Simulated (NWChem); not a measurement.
```csv
,SMILES,formula,geometry optimised at
A,F/C=C(/F)[SiH3],C2H4F2Si,PBE0/def2-SVP
B,[Cl][In]([SH])[SH],InH2S2Cl,PBE0/def2-SVP
C,[OH][Ga]([F])[Br],GaHOBrF,PBE0/def2-SVP
D,NB1CCC1,C3H8BN,PBE-D3(BJ)/def2-SVP
```

Problem. Rank by dipole moment, lowest first, as NWChem gives it at BHandHLYP/def2-SVP; def2 core potentials past Kr. Flexible species stand in one conformer each, which need not be the lowest.

Solution. A (0.23 D), C (1.04 D), D (1.89 D), B (3.06 D)
